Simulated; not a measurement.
Molecular dynamics of CH7ClSi2

input.yaml

```yaml
crystal:
  periodic: [false, false, false]
  atoms:
    - { symbol: Si, position_ang: [0.006685, -0.108161, 0.113911] }
    - { symbol: Cl, position_ang: [0.260888, -0.500878, 2.164678] }
    - { symbol: Si, position_ang: [2.168806, 0.087087, -0.80011] }
    - { symbol: H, position_ang: [2.900261, -1.220366, -0.64635] }
    - { symbol: H, position_ang: [2.095227, 0.425153, -2.268231] }
    - { symbol: H, position_ang: [2.940425, 1.167052, -0.091308] }
    - { symbol: H, position_ang: [-0.739504, 1.194927, -0.000627] }
    - { symbol: C, position_ang: [-0.997511, -1.502862, -0.661787] }
    - { symbol: H, position_ang: [-1.991355, -1.581464, -0.177542] }
    - { symbol: H, position_ang: [-1.149853, -1.306267, -1.742928] }
    - { symbol: H, position_ang: [-0.47617, -2.474221, -0.551104] }
basis:
  gaussian: { orbitals: def2-SVP }
hamiltonian:
  xc: pbe
md:
  timestep: 3.0
  n_steps: 40
  ensemble: nve
  temperature: 1500.0
  initial_velocities: maxwell_boltzmann
  seed: 99659
```

Launched with:

```bash
$ dft run input.yaml --threads 4 --pin off --max-ram 5120MiB --backend cpu --events-out ev --progress --plain --runs-dir out
```

It starts from a relaxed structure.

Output, in part (step lines, the closing report, with atoms numbered from 0):

```
md step     0: t =     0.00 fs  T =  1500.0 K  F+E_penalty+E_count = -29405.58286353 eV  E_kin = 1.745010 eV  conserved = -29403.83785354 eV  (25 SCF iters)
md step     1: t =     3.00 fs  T =  1039.1 K  F+E_penalty+E_count = -29404.43453808 eV  E_kin = 1.208805 eV  conserved = -29403.22573352 eV  (26 SCF iters)
md step     2: t =     6.00 fs  T =   924.4 K  F+E_penalty+E_count = -29404.08220440 eV  E_kin = 1.075427 eV  conserved = -29403.00677748 eV  (35 SCF iters)
md step     3: t =     9.00 fs  T =   732.3 K  F+E_penalty+E_count = -29403.86957092 eV  E_kin = 0.851940 eV  conserved = -29403.01763094 eV  (28 SCF iters)
md step     4: t =    12.00 fs  T =   666.4 K  F+E_penalty+E_count = -29403.39274073 eV  E_kin = 0.775199 eV  conserved = -29402.61754157 eV  (32 SCF iters)
md step     5: t =    15.00 fs  T =  1697.6 K  F+E_penalty+E_count = -29403.37393129 eV  E_kin = 1.974851 eV  conserved = -29401.39908033 eV  (35 SCF iters)
md step     6: t =    18.00 fs  T =   757.9 K  F+E_penalty+E_count = -29402.04561153 eV  E_kin = 0.881729 eV  conserved = -29401.16388262 eV  (28 SCF iters)
md step     7: t =    21.00 fs  T =  1627.2 K  F+E_penalty+E_count = -29403.10088330 eV  E_kin = 1.892941 eV  conserved = -29401.20794277 eV  (37 SCF iters)
md step     8: t =    24.00 fs  T =  1766.8 K  F+E_penalty+E_count = -29404.10550821 eV  E_kin = 2.055439 eV  conserved = -29402.05006929 eV  (33 SCF iters)
md step     9: t =    27.00 fs  T =  8299.3 K  F+E_penalty+E_count = -29400.25223397 eV  E_kin = 9.654892 eV  conserved = -29390.59734201 eV  (33 SCF iters)
md step    10: t =    30.00 fs  T = 34263.5 K  F+E_penalty+E_count = -29398.07743960 eV  E_kin = 39.860075 eV  conserved = -29358.21736504 eV  (62 SCF iters)
md step    11: t =    33.00 fs  T = 34037.5 K  F+E_penalty+E_count = -29394.83764393 eV  E_kin = 39.597155 eV  conserved = -29355.24048913 eV  (39 SCF iters)
md step    12: t =    36.00 fs  T = 33190.1 K  F+E_penalty+E_count = -29394.06486359 eV  E_kin = 38.611333 eV  conserved = -29355.45353046 eV  (39 SCF iters)
md step    13: t =    39.00 fs  T = 32592.5 K  F+E_penalty+E_count = -29393.38087028 eV  E_kin = 37.916173 eV  conserved = -29355.46469695 eV  (40 SCF iters)
md step    14: t =    42.00 fs  T = 32975.6 K  F+E_penalty+E_count = -29393.56209556 eV  E_kin = 38.361816 eV  conserved = -29355.20027966 eV  (114 SCF iters)
md step    15: t =    45.00 fs  T = 34696.4 K  F+E_penalty+E_count = -29395.54246646 eV  E_kin = 40.363653 eV  conserved = -29355.17881375 eV  (39 SCF iters)
md step    16: t =    48.00 fs  T = 32316.8 K  F+E_penalty+E_count = -29394.70143117 eV  E_kin = 37.595409 eV  conserved = -29357.10602227 eV  (38 SCF iters)
md step    17: t =    51.00 fs  T = 33245.2 K  F+E_penalty+E_count = -29396.35197472 eV  E_kin = 38.675466 eV  conserved = -29357.67650907 eV  (38 SCF iters)
md step    18: t =    54.00 fs  T = 32359.5 K  F+E_penalty+E_count = -29395.31751775 eV  E_kin = 37.645109 eV  conserved = -29357.67240901 eV  (39 SCF iters)
md step    19: t =    57.00 fs  T = 33278.4 K  F+E_penalty+E_count = -29396.45242088 eV  E_kin = 38.714045 eV  conserved = -29357.73837599 eV  (36 SCF iters)
md step    20: t =    60.00 fs  T = 36323.1 K  F+E_penalty+E_count = -29395.31128796 eV  E_kin = 42.256105 eV  conserved = -29353.05518274 eV  (36 SCF iters)
md step    21: t =    63.00 fs  T = 49232.0 K  F+E_penalty+E_count = -29391.51907242 eV  E_kin = 57.273514 eV  conserved = -29334.24555830 eV  (49 SCF iters)
md step    22: t =    66.00 fs  T = 48328.0 K  F+E_penalty+E_count = -29389.88115503 eV  E_kin = 56.221849 eV  conserved = -29333.65930646 eV  (72 SCF iters)
md step    23: t =    69.00 fs  T = 46326.6 K  F+E_penalty+E_count = -29387.40497063 eV  E_kin = 53.893639 eV  conserved = -29333.51133120 eV  (92 SCF iters)
md step    24: t =    72.00 fs  T = 47492.6 K  F+E_penalty+E_count = -29388.81503369 eV  E_kin = 55.250035 eV  conserved = -29333.56499875 eV  (69 SCF iters)
md step    25: t =    75.00 fs  T = 50666.7 K  F+E_penalty+E_count = -29387.74955834 eV  E_kin = 58.942623 eV  conserved = -29328.80693513 eV  (96 SCF iters)
md step    26: t =    78.00 fs  T = 69410.9 K  F+E_penalty+E_count = -29386.31612092 eV  E_kin = 80.748418 eV  conserved = -29305.56770310 eV  (144 SCF iters)
md step    27: t =    81.00 fs  T = 69179.4 K  F+E_penalty+E_count = -29385.98636964 eV  E_kin = 80.479206 eV  conserved = -29305.50716350 eV  (376 SCF iters)
md step    28: t =    84.00 fs  T = 69888.4 K  F+E_penalty+E_count = -29386.27274644 eV  E_kin = 81.304018 eV  conserved = -29304.96872892 eV  (544 SCF iters)
md step    29: t =    87.00 fs  T = 68979.6 K  F+E_penalty+E_count = -29385.08675424 eV  E_kin = 80.246732 eV  conserved = -29304.84002203 eV  (108 SCF iters)
md step    30: t =    90.00 fs  T = 68833.8 K  F+E_penalty+E_count = -29384.91134488 eV  E_kin = 80.077113 eV  conserved = -29304.83423157 eV  (119 SCF iters)
md step    31: t =    93.00 fs  T = 69036.1 K  F+E_penalty+E_count = -29385.08857758 eV  E_kin = 80.312441 eV  conserved = -29304.77613639 eV  (119 SCF iters)
md step    32: t =    96.00 fs  T = 69715.2 K  F+E_penalty+E_count = -29386.29636732 eV  E_kin = 81.102496 eV  conserved = -29305.19387170 eV  (109 SCF iters)
md step    33: t =    99.00 fs  T = 70748.8 K  F+E_penalty+E_count = -29382.01427541 eV  E_kin = 82.304894 eV  conserved = -29299.70938107 eV  (114 SCF iters)
md step    34: t =   102.00 fs  T = 83342.4 K  F+E_penalty+E_count = -29382.58063457 eV  E_kin = 96.955589 eV  conserved = -29285.62504522 eV  (772 SCF iters)
md step    35: t =   105.00 fs  T = 82197.1 K  F+E_penalty+E_count = -29381.43665273 eV  E_kin = 95.623231 eV  conserved = -29285.81342209 eV  (153 SCF iters)
md step    36: t =   108.00 fs  T = 81591.8 K  F+E_penalty+E_count = -29380.77428583 eV  E_kin = 94.919049 eV  conserved = -29285.85523652 eV  (173 SCF iters)
md step    37: t =   111.00 fs  T = 81676.3 K  F+E_penalty+E_count = -29380.87341687 eV  E_kin = 95.017297 eV  conserved = -29285.85611973 eV  (202 SCF iters)
md step    38: t =   114.00 fs  T = 82229.9 K  F+E_penalty+E_count = -29381.66047665 eV  E_kin = 95.661276 eV  conserved = -29285.99920114 eV  (283 SCF iters)
md step    39: t =   117.00 fs  T = 81484.1 K  F+E_penalty+E_count = -29380.22232208 eV  E_kin = 94.793679 eV  conserved = -29285.42864283 eV  (132 SCF iters)
md step    40: t =   120.00 fs  T = 82379.6 K  F+E_penalty+E_count = -29381.18922148 eV  E_kin = 95.835533 eV  conserved = -29285.35368816 eV  (1288 SCF iters)
Total energy: -29381.18933760 eV, -1079.7387928712 hartree
Atom 0 at    -0.136093    -0.782745     0.089884 Å, force    -0.099251     3.962984    -3.182084 eV/Å
Atom 1 at     0.263380    -0.261783     2.069639 Å, force     0.385776    -0.004088     1.635051 eV/Å
Atom 2 at     2.066245    -0.117079    -0.328995 Å, force     2.621955    -2.247914    -0.119831 eV/Å
Atom 3 at     3.665270    -0.525864     0.208195 Å, force    -2.258789     0.238466    -0.397075 eV/Å
Atom 4 at     1.300458     0.445992   -12.949859 Å, force     0.000049     0.000015     0.001463 eV/Å
Atom 5 at     2.168340     1.279033    -0.424102 Å, force     0.038075     2.385276     0.055488 eV/Å
Atom 6 at    -1.032507     0.477479    -0.213770 Å, force     0.706313    -0.636014    -0.502886 eV/Å
Atom 7 at    -0.723104    -2.115409     0.933703 Å, force    -1.394095    -3.698839     2.509897 eV/Å
Atom 8 at    -0.917589   -16.802862    30.975181 Å, force     0.000002     0.000050    -0.000049 eV/Å
Atom 9 at   -20.187063    61.358353   -40.906686 Å, force     0.000002    -0.000000     0.000008 eV/Å
Atom 10 at    22.060420   -26.653225   -10.292823 Å, force    -0.000038     0.000064     0.000019 eV/Å
Dipole moment:     0.415667    -0.439043     1.290611 e Å
```

All steps were run. The conserved energy changed by up to 11000 meV per atom, so the integration failed: the time step of 3 fs is too long for the fastest motions that this run met, and the later frames carry no physical meaning.

Parted: Si3–H5 1.51 → 12.66 Å, C8–H9 1.11 → 33.44 Å, C8–H10 1.11 → 78.48 Å, C8–H11 1.11 → 35.32 Å. It ends as CH3ClSi2 + H + H + H + H. Pairs count as bonded within 1.25 times the sum of covalent radii (0.12 Å more for H–H).

Last frame:

```xyz
11
Properties=species:S:1:pos:R:3
Si -0.136 -0.783 0.090
Cl 0.263 -0.262 2.070
Si 2.066 -0.117 -0.329
H 3.665 -0.526 0.208
H 1.300 0.446 -12.950
H 2.168 1.279 -0.424
H -1.032 0.477 -0.214
C -0.723 -2.115 0.934
H -0.918 -16.803 30.975
H -20.187 61.358 -40.907
H 22.060 -26.653 -10.293
```

Time of the run: 2.3 min on 4 threads of Arm Neoverse V1, with other jobs on the host, peak memory 0.2 GiB.
